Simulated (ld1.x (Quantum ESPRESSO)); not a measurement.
**Which change was made? (Pu, PAW)**

* Element: Pu
* Generator: ld1.x (Quantum ESPRESSO) 7.5
* Type: PAW
* Functional: PBE
* Relativity: scalar-relativistic
* Frozen core: [Xe] 4f14 5d10
* Valence charge: 16
* Reference configuration: 5f6 6s2 6p6 6d0 7s2 7p0
* Partial waves: 6s (bound): rcut 2.00, rcutus 2.30 bohr; 7s (bound): rcut 2.00, rcutus 2.30 bohr; 6p (bound): rcut 2.30, rcutus 2.60 bohr; 7p (bound, empty): rcut 2.30, rcutus 2.60 bohr; 6d (bound, empty): rcut 2.15, rcutus 2.55 bohr; 6d channel at 2.6 Ry: rcut 2.15, rcutus 2.55 bohr; 5f (bound): rcut 1.40, rcutus 1.75 bohr; 5f channel at 2.4 Ry: rcut 1.40, rcutus 1.75 bohr
* Local potential: all-electron potential smoothed inside 2.20 bohr (lloc = -1)
* Core correction: a·sin(br)/r model core inside 1.10 bohr
* Augmentation charge: PSQ, radius 1.25 bohr

Cutoffs, loose and tight: the cutoffs (Ry, on a coarse ladder) from which the occupation-weighted sum of valence levels, in a spherical-Bessel basis at the reference potential, stays within 10 and 1 mRy of its value at 400 Ry. They do not see the model core or the augmentation charge, which bear on the density cutoff. Test errors are all-electron minus pseudo excitation energies from the reference, over the configurations 5f6 6s2 6p6 6d0 7s1 7p0; 5f6 6s2 6p6 6d0 7s0 7p0; 5f5 6s2 6p6 6d0 7s0 7p0; 5f6 6s2 6p6 6d0.5 7s1.5 7p0; 5f6 6s2 6p6 6d0 7s0 7p2; 5f5 6s2 6p6 6d0 7s2 7p0; 5f5 6s2 6p6 6d1 7s1 7p0; variants that change the core or the reference have their own tests.

The base gives: outcome: generated; cutoff, loose: 45 Ry; cutoff, tight: 80 Ry; bound ghosts: none; largest test error (meV): +32.

Question: After one change the result is: outcome: failed: new_paw_hamiltonian: negative rho. Which change was it?
A. all radii but the core radius scaled by about 1.34 (s 3.08, p 3.48, d 3.42, f 2.34 bohr, rcut 2.68/3.08/2.88/1.88); local potential all-electron potential smoothed inside 2.94 bohr (lloc = -1); augmentation PSQ, radius 1.68 bohr
B. all radii but the core radius scaled by about 0.76 (s 1.74, p 1.98, d 1.94, f 1.34 bohr, rcut 1.52/1.74/1.64/1.06); local potential all-electron potential smoothed inside 1.68 bohr (lloc = -1); augmentation PSQ, radius 0.96 bohr
C. all radii but the core radius scaled by about 0.89 (s 2.04, p 2.32, d 2.28, f 1.56 bohr, rcut 1.78/2.04/1.92/1.24); local potential all-electron potential smoothed inside 1.96 bohr (lloc = -1); augmentation PSQ, radius 1.12 bohr

Answer: A. The others give: all radii but the core radius scaled by about 0.76 (s 1.74, p 1.98, d 1.94, f 1.34 bohr, rcut 1.52/1.74/1.64/1.06); local potential all-electron potential smoothed inside 1.68 bohr (lloc = -1); augmentation PSQ, radius 0.96 bohr → outcome: generated; cutoff, loose: 80 Ry; cutoff, tight: 140 Ry; bound ghosts: none; largest test error (meV): +27 | all radii but the core radius scaled by about 0.89 (s 2.04, p 2.32, d 2.28, f 1.56 bohr, rcut 1.78/2.04/1.92/1.24); local potential all-electron potential smoothed inside 1.96 bohr (lloc = -1); augmentation PSQ, radius 1.12 bohr → outcome: generated, overlap not positive; bound ghosts: not determined (overlap not positive); largest test error (meV): +37. A file whose overlap is not positive is unfit for use, and its test errors describe a broken file.

Run times: 4 timed runs behind this (1 unconverged or failed) lasted 0.35 to 5.7 s of wall time each, on one thread (processor not recorded).
